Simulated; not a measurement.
Species: U4+. Configuration: [Xe] 4f14 5d10 5f2 6s1 6p6 6f1 (not the ground configuration). All-electron calculation, Dirac Kohn-Sham, BLYP, spin-unpolarised, spherical densities, finite nucleus; open shells are shared between the two j in proportion to 2j + 1; Fermi nuclear charge, rms radius 5.8571 fm. Program: a radial shooting solver on a logarithmic mesh with Libxc functionals.

Normalised radial functions P(r) = r R(r) (large component), r in bohr:

```
   r/bohr * 6p1/2 (the largest magnitude, 0.941, reaches the edge; | marks zero)
 0.001661                             |*
 0.002287                             |*
  0.00315                             |*
 0.004304                             |*
 0.005926                             | *
 0.008162                             |  *
  0.01124                             |   *
  0.01535                             |    *
  0.02115                             |    *
  0.02912                             |    *
   0.0401                             |  *
  0.05479                            *|
  0.07545                        *    |
   0.1039                      *      |
   0.1431                           * |
   0.1955                             |      *
   0.2692                             |         *
   0.3707                            *|
   0.5105               *             |
   0.6974                   *         |
   0.9605                             |           *
    1.323                             |                          *
    1.822                             |                      *
    2.488                             |          *
    3.427                             | *
    4.719                             *
    6.499                             *
    8.879                             *
    12.23                             *
```

6p1/2: eigenvalue -71.345 eV, 4 radial nodes at r = 0.0523, 0.155, 0.360, 0.815 bohr, <r> = 1.56 bohr, 90 % of the charge inside 2.22 bohr.

The run behind this took 0.21 s of wall time on one thread (processor not recorded).
